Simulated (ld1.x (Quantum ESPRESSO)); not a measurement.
## Pseudopotential generation for neptunium (Np): TM, PBE, scalar-relativistic.

* Element: Np
* Generator: ld1.x (Quantum ESPRESSO) 7.5
* Type: norm-conserving Troullier–Martins (Kleinman–Bylander form)
* Functional: PBE
* Relativity: scalar-relativistic
* Frozen core: [Rn]
* Valence charge: 7
* Reference configuration: 5f4 6d1 7s2 7p0
* Partial waves: 7s (bound): rc 3.10 bohr; 6d (bound): rc 3.15 bohr; 5f (bound): rc 1.10 bohr; 7p (bound, empty): rc 4.00 bohr
* Local potential: the p channel
* Core correction: none

Question: Estimate the cutoffs (Ry, on a coarse ladder) from which the occupation-weighted sum of valence levels, in a spherical-Bessel basis at the reference potential, stays within 10 and 1 mRy of its value at 400 Ry.

Answer: 160 Ry and 180 Ry.

Question: What does a ghost test show?

Answer: No extra level below or beside the all-electron valence levels (s, d, f, p tested). The logarithmic derivative shows an extra or strongly shifted pseudo pole above the reference energy (s near 1.23 Ry).

Question: Which valence shell sets the plane-wave cutoff?

Answer: 5f: its level needs 160 Ry to come within 1 mRy, against 12 Ry for 6d.

Its largest configuration-test error is -906 meV (5f3 6d0 7s0 7p0). 1 of 7 tests not solved or not reliable. Not counted: 5f5 6d0 7s2 7p0 (solver errors, printed error -280 eV).

Cost: the calculation behind this took 2.1 s of wall time on one thread (processor not recorded).
